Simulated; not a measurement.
Species: At3+. Configuration: [Hg] 6p2 (the NIST ground configuration). Method: non-relativistic Kohn-Sham, PBE, spin-polarised, spherical densities, point nucleus; open shells are filled with parallel spins first (spin-orbit coupling, left out, can overturn this in heavy ions); relativity is left out, which matters for an element this heavy; computed with a radial shooting solver on a logarithmic mesh with Libxc functionals.

Unscreened Slater integrals over Kohn-Sham orbitals (hartree). They are taken over the spin-up orbitals. Empty in this configuration: 7s.

| integral | value |
|---|---|
| F0(6p,6p) | 0.38867 |
| F2(6p,6p) | 0.21548 |
| F0(6p,6s) | 0.41032 |
| G1(6p,6s) | 0.28123 |
| F0(6p,5d) | 0.47400 |
| F2(6p,5d) | 0.15158 |
| G1(6p,5d) | 0.046490 |
| G3(6p,5d) | 0.043897 |
| F0(6p,5p) | 0.48349 |
| F2(6p,5p) | 0.12877 |
| G0(6p,5p) | 0.022367 |
| G2(6p,5p) | 0.030766 |
| F0(6p,7s) | 0.25481 |
| G1(6p,7s) | 0.025632 |
| F0(6s,6s) | 0.43772 |
| F0(6s,5d) | 0.52434 |
| G2(6s,5d) | 0.069867 |
| F0(6s,5p) | 0.53688 |
| G1(6s,5p) | 0.037861 |
| F0(6s,7s) | 0.26005 |
| G0(6s,7s) | 0.015618 |
| F0(5d,5d) | 0.81761 |
| F2(5d,5d) | 0.43266 |
| F4(5d,5d) | 0.29209 |
| F0(5d,5p) | 0.88035 |
| F2(5d,5p) | 0.46170 |
| G1(5d,5p) | 0.58107 |
| G3(5d,5p) | 0.36460 |
| F0(5d,7s) | 0.27904 |
| G2(5d,7s) | 0.012994 |
| F0(5p,5p) | 0.96246 |
| F2(5p,5p) | 0.52124 |
| F0(5p,7s) | 0.28220 |
| G1(5p,7s) | 0.0085357 |
| F0(7s,7s) | 0.21326 |

Derived for the open shells (J is the average intra-shell exchange parameter used in DFT+U). 6p: J = F2/5 = 0.04310 hartree.

Time and hardware: the run behind this took 0.36 s of wall time on one thread (processor not recorded).
